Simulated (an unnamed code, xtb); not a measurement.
Relative energy of two structures of C2H2FGaS

We compare X, a singlet given by its coordinates, with Y, `[F][Ga]1[CH]=C[S]1`, a singlet. Both are isolated molecules in the gas phase, relaxed with B3LYP/6-31G*.

X (Å):

```yaml
atoms:
  - { symbol: C, position_ang: [0.8952, 1.6101, 0.0081] }
  - { symbol: C, position_ang: [2.1767, 1.4167, 0.3018] }
  - { symbol: F, position_ang: [-0.0467, 1.2366, 0.9726] }
  - { symbol: Ga, position_ang: [-2.0278, 1.9252, -0.3782] }
  - { symbol: S, position_ang: [0.1241, 2.2739, -1.4220] }
  - { symbol: H, position_ang: [2.9464, 1.6881, -0.4092] }
  - { symbol: H, position_ang: [2.4650, 0.9860, 1.2543] }
```

Close contacts (Å): C1–C2 1.33, C1–F3 1.40, C1–S5 1.76, Ga4–S5 2.42, C2–H6 1.08, C2–H7 1.08.

Y (Å):

```
atom   x (Å)   y (Å)    z (Å)
   C  0.5791  2.4191   0.2302
   C  1.1931  1.5861   1.0943
   F  0.6261  0.8674  -2.9750
  Ga  0.8447  1.2039  -1.2748
   S  1.8269  0.0225   0.4402
   H  0.1479  3.3862   0.4626
   H  1.3420  1.7730   2.1583
```

Quicker runs give these differences E(Y) − E(X): GFN2-xTB −0.6 kcal/mol; HF/STO-3G −14.7 kcal/mol (at GFN2-xTB geometries); r2SCAN-D4/def2-SVP −9.3 kcal/mol (at GFN2-xTB geometries).

Question: Estimate E(Y) − E(X) at the level CCSD(T)/def2-SVP + ΔMP2/def2-TZVPP.

Answer: Calculated at CCSD(T)/def2-SVP + ΔMP2/def2-TZVPP: E(Y) − E(X) = −18.5 kcal/mol, so structure Y lies lower.

Level by level:

```json
{"level": "GFN2-xTB", "geometry": "GFN2-xTB", "E(Y) − E(X) (kcal/mol)": "−0.6", "departure from the last row (kcal/mol)": "+17.8", "job, with rough time for the two": "optimisation"}
{"level": "HF/STO-3G", "geometry": "GFN2-xTB", "E(Y) − E(X) (kcal/mol)": "−14.7", "departure from the last row (kcal/mol)": "+3.7", "job, with rough time for the two": "single point, 4.3 s"}
{"level": "r2SCAN-D4/def2-SVP", "geometry": "GFN2-xTB", "E(Y) − E(X) (kcal/mol)": "−9.3", "departure from the last row (kcal/mol)": "+9.2", "job, with rough time for the two": "single point, 9.6 s"}
{"level": "B3LYP/6-31G*", "geometry": "B3LYP/6-31G*", "E(Y) − E(X) (kcal/mol)": "−3.4", "departure from the last row (kcal/mol)": "+15.1", "job, with rough time for the two": "optimisation, 1.7 min"}
{"level": "HF/def2-SVP", "geometry": "B3LYP/6-31G*", "E(Y) − E(X) (kcal/mol)": "−11.9", "departure from the last row (kcal/mol)": "+6.5", "job, with rough time for the two": "part of the CCSD(T) run"}
{"level": "MP2/def2-SVP", "geometry": "B3LYP/6-31G*", "E(Y) − E(X) (kcal/mol)": "−21.8", "departure from the last row (kcal/mol)": "−3.3", "job, with rough time for the two": "part of the CCSD(T) run"}
{"level": "CCSD(T)/def2-SVP", "geometry": "B3LYP/6-31G*", "E(Y) − E(X) (kcal/mol)": "−15.5", "departure from the last row (kcal/mol)": "+2.9", "job, with rough time for the two": "single point"}
{"level": "CCSD(T)/def2-SVP + ΔMP2/def2-TZVPP", "geometry": "B3LYP/6-31G*", "E(Y) − E(X) (kcal/mol)": "−18.5", "departure from the last row (kcal/mol)": "", "job, with rough time for the two": "single point, 67 s"}
```

The levels shown agree on the order. The largest departure from CCSD(T)/def2-SVP + ΔMP2/def2-TZVPP is that of GFN2-xTB, 17.8 kcal/mol. The last row adds to CCSD(T) the change of the MP2 difference between the two basis sets, here −2.9 kcal/mol.

With harmonic frequencies from B3LYP/6-31G* (ideal gas, rigid rotor, one conformer each, 298.15 K, 1 atm): the zero-point term adds −0.6 kcal/mol; ΔH is −19.2 and ΔG −18.4 kcal/mol.

The correlated steps freeze 17 core orbitals; the filled d shell of Ga is correlated, in a basis made for valence electrons. Run with the unnamed code, xtb 6.7.1; the last row on 1 thread of Intel(R) Xeon(R) Platinum 8259CL CPU @ 2.50GHz (Skylake/Cascade Lake) on a shared host.
